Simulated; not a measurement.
# Molecular dynamics of BCl3H4OSi

The input (input.yaml):

```yaml
crystal:
  periodic: [false, false, false]
  atoms:
    - { symbol: B, position_ang: [-0.000734, -0.309809, -0.011935] }
    - { symbol: Cl, position_ang: [0.162662, 0.068253, 2.144748] }
    - { symbol: Cl, position_ang: [1.334811, 0.535354, -0.7874] }
    - { symbol: Cl, position_ang: [-1.658067, 0.069201, -0.532348] }
    - { symbol: O, position_ang: [0.22404, -1.708588, 0.296505] }
    - { symbol: Si, position_ang: [-0.756993, -2.986338, -0.292057] }
    - { symbol: H, position_ang: [-0.013482, -4.222333, 0.114724] }
    - { symbol: H, position_ang: [-2.108038, -2.938644, 0.357454] }
    - { symbol: H, position_ang: [-0.840777, -2.855285, -1.781526] }
    - { symbol: H, position_ang: [0.316977, -1.275315, 1.540237] }
basis:
  gaussian: { orbitals: def2-SVP }
hamiltonian:
  xc: lda
md:
  timestep: 0.5
  n_steps: 200
  ensemble: nve
  temperature: 100.0
  initial_velocities: maxwell_boltzmann
  seed: 4353
```

Command:

```bash
$ dft run input.yaml --threads 4 --pin off --max-ram 5120MiB --backend cpu --events-out ev --progress --plain --runs-dir out
```

It starts at the highest image of a converged band, a first-order saddle point between two minima.

Output, in part (one step line in 3, the closing report, with atoms numbered from 0):

```
md step     0: t =     0.00 fs  T =   100.0 K  F+E_penalty+E_count = -48045.88140452 eV  E_kin = 0.103408 eV  conserved = -48045.77799652 eV  (26 SCF iters)
md step     3: t =     1.50 fs  T =    92.1 K  F+E_penalty+E_count = -48045.87319248 eV  E_kin = 0.095252 eV  conserved = -48045.77794060 eV  (30 SCF iters)
md step     6: t =     3.00 fs  T =    75.4 K  F+E_penalty+E_count = -48045.85574817 eV  E_kin = 0.077923 eV  conserved = -48045.77782537 eV  (30 SCF iters)
md step     9: t =     4.50 fs  T =    63.9 K  F+E_penalty+E_count = -48045.84388181 eV  E_kin = 0.066091 eV  conserved = -48045.77779120 eV  (30 SCF iters)
md step    12: t =     6.00 fs  T =    62.5 K  F+E_penalty+E_count = -48045.84244074 eV  E_kin = 0.064591 eV  conserved = -48045.77784971 eV  (30 SCF iters)
md step    15: t =     7.50 fs  T =    64.2 K  F+E_penalty+E_count = -48045.84427150 eV  E_kin = 0.066376 eV  conserved = -48045.77789593 eV  (30 SCF iters)
md step    18: t =     9.00 fs  T =    63.1 K  F+E_penalty+E_count = -48045.84311812 eV  E_kin = 0.065235 eV  conserved = -48045.77788290 eV  (30 SCF iters)
md step    21: t =    10.50 fs  T =    60.4 K  F+E_penalty+E_count = -48045.84030711 eV  E_kin = 0.062461 eV  conserved = -48045.77784568 eV  (30 SCF iters)
md step    24: t =    12.00 fs  T =    60.7 K  F+E_penalty+E_count = -48045.84057818 eV  E_kin = 0.062748 eV  conserved = -48045.77783026 eV  (30 SCF iters)
md step    27: t =    13.50 fs  T =    65.9 K  F+E_penalty+E_count = -48045.84595611 eV  E_kin = 0.068106 eV  conserved = -48045.77785016 eV  (30 SCF iters)
md step    30: t =    15.00 fs  T =    73.5 K  F+E_penalty+E_count = -48045.85389688 eV  E_kin = 0.076019 eV  conserved = -48045.77787824 eV  (30 SCF iters)
md step    33: t =    16.50 fs  T =    80.4 K  F+E_penalty+E_count = -48045.86099903 eV  E_kin = 0.083120 eV  conserved = -48045.77787869 eV  (30 SCF iters)
md step    36: t =    18.00 fs  T =    86.6 K  F+E_penalty+E_count = -48045.86742676 eV  E_kin = 0.089553 eV  conserved = -48045.77787339 eV  (27 SCF iters)
md step    39: t =    19.50 fs  T =    93.4 K  F+E_penalty+E_count = -48045.87449245 eV  E_kin = 0.096601 eV  conserved = -48045.77789171 eV  (29 SCF iters)
md step    42: t =    21.00 fs  T =   100.5 K  F+E_penalty+E_count = -48045.88180630 eV  E_kin = 0.103934 eV  conserved = -48045.77787186 eV  (30 SCF iters)
md step    45: t =    22.50 fs  T =   111.0 K  F+E_penalty+E_count = -48045.89267400 eV  E_kin = 0.114822 eV  conserved = -48045.77785223 eV  (30 SCF iters)
md step    48: t =    24.00 fs  T =   126.2 K  F+E_penalty+E_count = -48045.90848551 eV  E_kin = 0.130551 eV  conserved = -48045.77793471 eV  (29 SCF iters)
md step    51: t =    25.50 fs  T =   136.7 K  F+E_penalty+E_count = -48045.91932762 eV  E_kin = 0.141353 eV  conserved = -48045.77797497 eV  (29 SCF iters)
md step    54: t =    27.00 fs  T =   137.7 K  F+E_penalty+E_count = -48045.92033385 eV  E_kin = 0.142440 eV  conserved = -48045.77789340 eV  (29 SCF iters)
md step    57: t =    28.50 fs  T =   138.8 K  F+E_penalty+E_count = -48045.92133978 eV  E_kin = 0.143511 eV  conserved = -48045.77782918 eV  (30 SCF iters)
md step    60: t =    30.00 fs  T =   147.5 K  F+E_penalty+E_count = -48045.93039223 eV  E_kin = 0.152504 eV  conserved = -48045.77788777 eV  (29 SCF iters)
md step    63: t =    31.50 fs  T =   156.8 K  F+E_penalty+E_count = -48045.94011923 eV  E_kin = 0.162117 eV  conserved = -48045.77800244 eV  (28 SCF iters)
md step    66: t =    33.00 fs  T =   154.5 K  F+E_penalty+E_count = -48045.93770215 eV  E_kin = 0.159748 eV  conserved = -48045.77795413 eV  (29 SCF iters)
md step    69: t =    34.50 fs  T =   149.2 K  F+E_penalty+E_count = -48045.93202855 eV  E_kin = 0.154299 eV  conserved = -48045.77772906 eV  (28 SCF iters)
md step    72: t =    36.00 fs  T =   166.2 K  F+E_penalty+E_count = -48045.94964257 eV  E_kin = 0.171842 eV  conserved = -48045.77780093 eV  (29 SCF iters)
md step    75: t =    37.50 fs  T =   196.5 K  F+E_penalty+E_count = -48045.98123965 eV  E_kin = 0.203156 eV  conserved = -48045.77808389 eV  (29 SCF iters)
md step    78: t =    39.00 fs  T =   208.0 K  F+E_penalty+E_count = -48045.99314698 eV  E_kin = 0.215117 eV  conserved = -48045.77802994 eV  (29 SCF iters)
md step    81: t =    40.50 fs  T =   205.2 K  F+E_penalty+E_count = -48045.99001059 eV  E_kin = 0.212214 eV  conserved = -48045.77779668 eV  (29 SCF iters)
md step    84: t =    42.00 fs  T =   215.2 K  F+E_penalty+E_count = -48046.00026622 eV  E_kin = 0.222497 eV  conserved = -48045.77776936 eV  (29 SCF iters)
md step    87: t =    43.50 fs  T =   241.1 K  F+E_penalty+E_count = -48046.02727176 eV  E_kin = 0.249281 eV  conserved = -48045.77799031 eV  (29 SCF iters)
md step    90: t =    45.00 fs  T =   257.2 K  F+E_penalty+E_count = -48046.04408426 eV  E_kin = 0.265987 eV  conserved = -48045.77809687 eV  (28 SCF iters)
md step    93: t =    46.50 fs  T =   253.6 K  F+E_penalty+E_count = -48046.04004339 eV  E_kin = 0.262198 eV  conserved = -48045.77784529 eV  (28 SCF iters)
md step    96: t =    48.00 fs  T =   258.0 K  F+E_penalty+E_count = -48046.04453686 eV  E_kin = 0.266756 eV  conserved = -48045.77778064 eV  (29 SCF iters)
md step    99: t =    49.50 fs  T =   278.2 K  F+E_penalty+E_count = -48046.06567061 eV  E_kin = 0.287667 eV  conserved = -48045.77800361 eV  (29 SCF iters)
md step   102: t =    51.00 fs  T =   290.1 K  F+E_penalty+E_count = -48046.07796382 eV  E_kin = 0.299956 eV  conserved = -48045.77800814 eV  (28 SCF iters)
md step   105: t =    52.50 fs  T =   290.6 K  F+E_penalty+E_count = -48046.07843316 eV  E_kin = 0.300554 eV  conserved = -48045.77787921 eV  (29 SCF iters)
md step   108: t =    54.00 fs  T =   294.0 K  F+E_penalty+E_count = -48046.08194838 eV  E_kin = 0.304064 eV  conserved = -48045.77788408 eV  (29 SCF iters)
md step   111: t =    55.50 fs  T =   299.5 K  F+E_penalty+E_count = -48046.08774946 eV  E_kin = 0.309729 eV  conserved = -48045.77802022 eV  (29 SCF iters)
md step   114: t =    57.00 fs  T =   292.8 K  F+E_penalty+E_count = -48046.08078876 eV  E_kin = 0.302820 eV  conserved = -48045.77796906 eV  (29 SCF iters)
md step   117: t =    58.50 fs  T =   282.6 K  F+E_penalty+E_count = -48046.06996816 eV  E_kin = 0.292244 eV  conserved = -48045.77772409 eV  (29 SCF iters)
md step   120: t =    60.00 fs  T =   294.4 K  F+E_penalty+E_count = -48046.08232953 eV  E_kin = 0.304448 eV  conserved = -48045.77788170 eV  (29 SCF iters)
md step   123: t =    61.50 fs  T =   311.2 K  F+E_penalty+E_count = -48046.09988820 eV  E_kin = 0.321774 eV  conserved = -48045.77811466 eV  (29 SCF iters)
md step   126: t =    63.00 fs  T =   306.9 K  F+E_penalty+E_count = -48046.09531416 eV  E_kin = 0.317386 eV  conserved = -48045.77792823 eV  (29 SCF iters)
md step   129: t =    64.50 fs  T =   301.2 K  F+E_penalty+E_count = -48046.08923182 eV  E_kin = 0.311502 eV  conserved = -48045.77772933 eV  (29 SCF iters)
md step   132: t =    66.00 fs  T =   317.0 K  F+E_penalty+E_count = -48046.10566321 eV  E_kin = 0.327788 eV  conserved = -48045.77787513 eV  (29 SCF iters)
md step   135: t =    67.50 fs  T =   336.9 K  F+E_penalty+E_count = -48046.12648099 eV  E_kin = 0.348346 eV  conserved = -48045.77813513 eV  (29 SCF iters)
md step   138: t =    69.00 fs  T =   331.7 K  F+E_penalty+E_count = -48046.12098758 eV  E_kin = 0.342972 eV  conserved = -48045.77801572 eV  (30 SCF iters)
md step   141: t =    70.50 fs  T =   316.0 K  F+E_penalty+E_count = -48046.10450741 eV  E_kin = 0.326789 eV  conserved = -48045.77771808 eV  (28 SCF iters)
md step   144: t =    72.00 fs  T =   322.1 K  F+E_penalty+E_count = -48046.11099440 eV  E_kin = 0.333127 eV  conserved = -48045.77786737 eV  (29 SCF iters)
md step   147: t =    73.50 fs  T =   335.9 K  F+E_penalty+E_count = -48046.12537473 eV  E_kin = 0.347342 eV  conserved = -48045.77803260 eV  (29 SCF iters)
md step   150: t =    75.00 fs  T =   337.6 K  F+E_penalty+E_count = -48046.12698635 eV  E_kin = 0.349062 eV  conserved = -48045.77792405 eV  (29 SCF iters)
md step   153: t =    76.50 fs  T =   337.4 K  F+E_penalty+E_count = -48046.12678839 eV  E_kin = 0.348934 eV  conserved = -48045.77785435 eV  (28 SCF iters)
md step   156: t =    78.00 fs  T =   343.5 K  F+E_penalty+E_count = -48046.13318672 eV  E_kin = 0.355227 eV  conserved = -48045.77795968 eV  (30 SCF iters)
md step   159: t =    79.50 fs  T =   343.5 K  F+E_penalty+E_count = -48046.13325137 eV  E_kin = 0.355198 eV  conserved = -48045.77805303 eV  (28 SCF iters)
md step   162: t =    81.00 fs  T =   328.4 K  F+E_penalty+E_count = -48046.11746103 eV  E_kin = 0.339587 eV  conserved = -48045.77787366 eV  (29 SCF iters)
md step   165: t =    82.50 fs  T =   318.8 K  F+E_penalty+E_count = -48046.10745714 eV  E_kin = 0.329690 eV  conserved = -48045.77776732 eV  (29 SCF iters)
md step   168: t =    84.00 fs  T =   325.2 K  F+E_penalty+E_count = -48046.11425303 eV  E_kin = 0.336238 eV  conserved = -48045.77801481 eV  (28 SCF iters)
md step   171: t =    85.50 fs  T =   321.8 K  F+E_penalty+E_count = -48046.11082312 eV  E_kin = 0.332803 eV  conserved = -48045.77802034 eV  (28 SCF iters)
md step   174: t =    87.00 fs  T =   307.3 K  F+E_penalty+E_count = -48046.09552092 eV  E_kin = 0.317731 eV  conserved = -48045.77779006 eV  (29 SCF iters)
md step   177: t =    88.50 fs  T =   307.5 K  F+E_penalty+E_count = -48046.09574841 eV  E_kin = 0.317987 eV  conserved = -48045.77776165 eV  (29 SCF iters)
md step   180: t =    90.00 fs  T =   325.7 K  F+E_penalty+E_count = -48046.11480833 eV  E_kin = 0.336805 eV  conserved = -48045.77800346 eV  (29 SCF iters)
md step   183: t =    91.50 fs  T =   333.0 K  F+E_penalty+E_count = -48046.12252485 eV  E_kin = 0.344394 eV  conserved = -48045.77813111 eV  (29 SCF iters)
md step   186: t =    93.00 fs  T =   316.5 K  F+E_penalty+E_count = -48046.10509319 eV  E_kin = 0.327252 eV  conserved = -48045.77784149 eV  (29 SCF iters)
md step   189: t =    94.50 fs  T =   308.2 K  F+E_penalty+E_count = -48046.09643823 eV  E_kin = 0.318724 eV  conserved = -48045.77771378 eV  (29 SCF iters)
md step   192: t =    96.00 fs  T =   322.7 K  F+E_penalty+E_count = -48046.11166513 eV  E_kin = 0.333683 eV  conserved = -48045.77798228 eV  (29 SCF iters)
md step   195: t =    97.50 fs  T =   331.6 K  F+E_penalty+E_count = -48046.12094525 eV  E_kin = 0.342914 eV  conserved = -48045.77803124 eV  (29 SCF iters)
md step   198: t =    99.00 fs  T =   327.4 K  F+E_penalty+E_count = -48046.11643020 eV  E_kin = 0.338560 eV  conserved = -48045.77786993 eV  (29 SCF iters)
md step   200: t =   100.00 fs  T =   326.4 K  F+E_penalty+E_count = -48046.11533281 eV  E_kin = 0.337509 eV  conserved = -48045.77782381 eV  (28 SCF iters)
Total energy: -48046.11536764 eV, -1765.6621729342 hartree
Atom 0 at    -0.042985    -0.514959    -0.540934 Å, force     0.004358    -0.739824     0.029825 eV/Å
Atom 1 at     0.238314     0.363936     2.672216 Å, force     0.532531    -0.711652    -0.664564 eV/Å
Atom 2 at     1.350110     0.519076    -0.749652 Å, force    -0.135978     0.151057     0.048793 eV/Å
Atom 3 at    -1.692119     0.082424    -0.611352 Å, force     0.162590     0.078936    -0.052657 eV/Å
Atom 4 at     0.191268    -1.834956    -0.368982 Å, force    -0.168520     0.308139     0.025240 eV/Å
Atom 5 at    -0.807017    -3.205915    -0.346114 Å, force    -0.240149     0.231639     0.216196 eV/Å
Atom 6 at     0.060340    -4.315857     0.159100 Å, force     0.013600    -0.009458     0.020587 eV/Å
Atom 7 at    -2.007500    -2.988912     0.560742 Å, force     0.280242     0.000332    -0.119898 eV/Å
Atom 8 at    -1.291782    -3.505995    -1.733339 Å, force     0.051989     0.047431    -0.066194 eV/Å
Atom 9 at     0.959566    -0.448486     1.886828 Å, force    -0.500663     0.643399     0.562673 eV/Å
Dipole moment:    -0.035849    -0.440588    -0.111014 e Å
```

All steps were run. The conserved energy stayed within 0.031 meV per atom of its start (net change 0.017 meV per atom), so the integration is sound. The kinetic energy rose, since the run started high on the potential surface and went downhill. It ends in pieces (BCl2H3OSi + ClH), so much of that is their flight and rotation, not heat. A run of 0.1 ps of so small a system gives no equilibrium averages. The orbitals stay closed-shell, which can raise the energy where a bond breaks towards radicals; this wasn't checked here.

Between its relaxed ends the band would form Cl2–H10 and break B1–Cl2, O5–H10. These pairs go: Cl2–H10 1.48 → 1.34 Å, B1–Cl2 2.20 → 3.34 Å, O5–H10 1.32 → 2.76 Å. In the last frame they stand as after the step (other bonds may differ from the relaxed reactants and products). It ends as BCl2H3OSi + ClH. Pairs count as bonded within 1.25 times the sum of covalent radii (0.12 Å more for H–H).

Last frame:

```xyz
10
Properties=species:S:1:pos:R:3
B -0.043 -0.515 -0.541
Cl 0.238 0.364 2.672
Cl 1.350 0.519 -0.750
Cl -1.692 0.082 -0.611
O 0.191 -1.835 -0.369
Si -0.807 -3.206 -0.346
H 0.060 -4.316 0.159
H -2.007 -2.989 0.561
H -1.292 -3.506 -1.733
H 0.960 -0.449 1.887
```

Run time: 2.3 min on 4 threads of Arm Neoverse V2 (shared host), peak memory 0.17 GiB.
